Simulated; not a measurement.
Results of a calculation; reference values are marked as such.
Cf V, 94 electrons, occupied as [Rn] 5f8. Level of theory: scalar-relativistic Kohn-Sham, r2SCAN, spin-polarised, spherical densities, finite nucleus; open shells are filled with parallel spins first (spin-orbit coupling, left out, can overturn this in heavy ions); meta-GGA in the generalised Kohn-Sham scheme; Fermi nuclear charge, rms radius 5.84 fm (estimated from 0.836 A^(1/3) + 0.57 fm) (a radial shooting solver on a logarithmic mesh with Libxc functionals).

Normalised radial functions P(r) = r R(r), r in bohr:

```
   r/bohr * 6d up, o 6d down (the largest magnitude, 0.77, reaches the edge; | marks zero, & curves that meet)
 0.001087                             &
 0.001473                             &
 0.001997                             &
 0.002706                             &
 0.003638                             &
  0.00493                             &
 0.006682                             &
 0.009056                             &
  0.01218                             &
   0.0165                             |&
  0.02236                             |&
  0.03031                             | &
  0.04075                             |   &
  0.05523                             |    &
  0.07485                             |     &
   0.1014                             |    &
   0.1364                             |&
   0.1848                       &     |
   0.2505                    &        |
   0.3395                          &  |
   0.4564                             |       &
   0.6186                             |            o*
   0.8383                             |    &
    1.136                 &           |
    1.528   *o                        |
     2.07  &                          |
    2.806          o*                 |
    3.803                     &       |
    5.112                           & |
    6.929                             &
```

6d up (empty): eigenvalue -34.797 eV, 3 radial nodes at r = 0.142, 0.373, 0.926 bohr, <r> = 2.10 bohr, 90 % of the charge inside 3.06 bohr. 6d down (empty): eigenvalue -33.194 eV, 3 radial nodes at r = 0.142, 0.373, 0.929 bohr, <r> = 2.14 bohr, 90 % of the charge inside 3.13 bohr.

The run behind this took 0.31 s of wall time on one thread (processor not recorded).
